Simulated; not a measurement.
The cluster Si₄C₆⁺. The state is a doublet with charge 1. Geometry PBE-D4/def2-SVP, that of the neutral singlet; atoms count from 1.

```xyz
10

Si    2.677    1.466   -1.046
Si   -1.768    1.040   -2.503
Si   -1.815   -0.194   -0.527
Si   -1.236   -1.978    2.562
C    -1.289   -1.029    1.041
C     1.107   -0.355    1.061
C     0.953    0.917   -1.002
C     1.708    0.402    0.156
C    -0.411    0.713   -1.322
C     0.073   -0.981    1.580
```

The structure comes from a short search, and lower isomers may exist.

(1) Estimate the Mulliken populations from the PBE0/def2-TZVP orbitals of the program.

(2) Where does the spin sit?

(3) And the Mayer bond orders between bonded heavy atoms (over 0.3)?

## Answers

(1) 
| atom | charge (e) | spin (α − β) |
| --- | --- | --- |
| Si1 | 0.43 | 0.13 |
| Si2 | 0.34 | 0.14 |
| Si3 | 0.34 | 0.02 |
| Si4 | 0.42 | 0.07 |
| C5 | -0.18 | 0.28 |
| C6 | -0.10 | 0.42 |
| C7 | -0.04 | 0.20 |
| C8 | 0.01 | -0.16 |
| C9 | -0.24 | 0.03 |
| C10 | 0.01 | -0.12 |
Mulliken values and Mayer orders depend strongly on the basis.

(2) Summed by element: Si 0.35, C 0.65, of 1 unpaired in all. Largest on single atoms: C6 0.42, C5 0.28, C7 0.20.

(3) Si1–C7 1.05 (1.81 Å); Si1–C8 0.86 (1.88 Å); Si2–Si3 0.91 (2.33 Å); Si2–C9 1.17 (1.83 Å); Si3–C5 1.01 (1.85 Å); Si3–C9 1.18 (1.85 Å); Si4–C5 1.12 (1.79 Å); Si4–C10 0.81 (1.92 Å); C5–C10 1.12 (1.47 Å); C6–C8 1.62 (1.32 Å); C6–C10 1.59 (1.32 Å); C7–C8 1.05 (1.47 Å); C7–C9 1.22 (1.42 Å).
